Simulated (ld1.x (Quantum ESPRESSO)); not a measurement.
Yb (Z = 70): PAW pseudisation with LDA (PZ), scalar-relativistic reference atom.

ld1.x (Quantum ESPRESSO) 7.5 was run on this input:

```
&input
   title='Yb', zed=70., rel=1, dft='PZ', iswitch=3,
   config='[Xe] 4f14 5d0 6s1.5 6p0.5',
   nld=3, rlderiv=2.85, eminld=-6.0, emaxld=5.0, deld=0.02
 /
 &inputp
   pseudotype=3, lpaw=.true., tm=.true., lloc=-1, rcloc=0.70,
   nlcc=.true., new_core_ps=.true., rcore=0.50,
   which_augfun='PSQ', rmatch_augfun_nc=.true.,
   file_pseudopw='Yb.UPF', file_wfcaegen='ae.wfc', file_wfcncgen='nc.wfc', file_beta='beta', file_chi='chi', file_wfcusgen='us.wfc'
 /
6
5S  1  0   2.00   0.00  1.90  2.60  0.0
6S  2  0   1.50   0.00  1.90  2.60  0.0
5P  2  1   6.00   0.00  0.50  0.60  0.0
6P  3  1   0.50   0.00  0.50  0.60  0.0
5D  3  2   0.00   0.00  0.75  0.80  0.0
5D  3  2   0.00   0.65  0.75  0.80  0.0
 &test
   configts(1)='5s2 5p6 5d0 6s1.5 6p0.5'
 /
```

Command:

```bash
ld1.x < Yb.in > Yb.out
```

The program printed (shortened: banner, matrices, multipoles, cross overlaps and the repeated all-electron block are left out):

```
[... start of the log left out ...]
     s(5S/5S) =  1.000000  <r> =   1.2076  <r2> =    1.6457  r(max) =   1.0661
     s(5P/5P) =  1.000000  <r> =   1.4511  <r2> =    2.4084  r(max) =   1.2386
     s(4D/4D) =  1.000000  <r> =   0.5603  <r2> =    0.3648  r(max) =   0.4912
     s(4F/4F) =  1.000001  <r> =   0.7895  <r2> =    0.8779  r(max) =   0.4851
     s(5D/5D) =  1.000000  <r> =   3.4519  <r2> =   15.5708  r(max) =   2.0678
     s(6S/6S) =  1.000000  <r> =   3.8130  <r2> =   16.6225  r(max) =   3.1629
     s(6P/6P) =  1.000000  <r> =   5.6195  <r2> =   36.5477  r(max) =   4.6021

     ------------------------ End of All-electron run ------------------------

     --------------------- Generating PAW atomic setup --------------------

      Generating local potential from pseudized AE potential:
      Matching radius rcloc =   0.7000

      Local pseudo, rcloc= 0.706 Estimated cut-off energy=    49.71 Ry

      Computing core charge for nlcc:

       r > 0.50 : true rho core
      Core charge pseudized with two Bessel functions
      Integrated core pseudo-charge :  37.39
      Wfc-us  5S rcutus= 2.590  Estimated cut-off energy=     8.76 Ry
      Wfc-us  6S rcutus= 2.590  Estimated cut-off energy=    17.85 Ry
      Wfc-us  5P rcutus= 0.607  Estimated cut-off energy=   307.65 Ry
      Wfc-us  6P rcutus= 0.607  Estimated cut-off energy=   317.47 Ry
      Wfc-us  5D rcutus= 0.800  Estimated cut-off energy=   313.05 Ry
      Wfc-us  5D rcutus= 0.800  Estimated cut-off energy=   315.95 Ry
      l=   2 integral=    0.000002421 r(ikk)     0.906200004

 %%%%%%%%%%%%%%%%%%%%%%%%%%%%%%%%%%%%%%%%%%%%%%%%%%%%%%%%%%%%%%%%%%%%%%%%%%%%%%
     Error in routine compute_chi (1):
     chi too large beyond r_c
 %%%%%%%%%%%%%%%%%%%%%%%%%%%%%%%%%%%%%%%%%%%%%%%%%%%%%%%%%%%%%%%%%%%%%%%%%%%%%%

     stopping ...
```

The run stopped because the function χ = (ε − T − V_loc)φ does not vanish beyond the cutoff radius.

The run took about 0.23 s on one core of a shared server CPU.
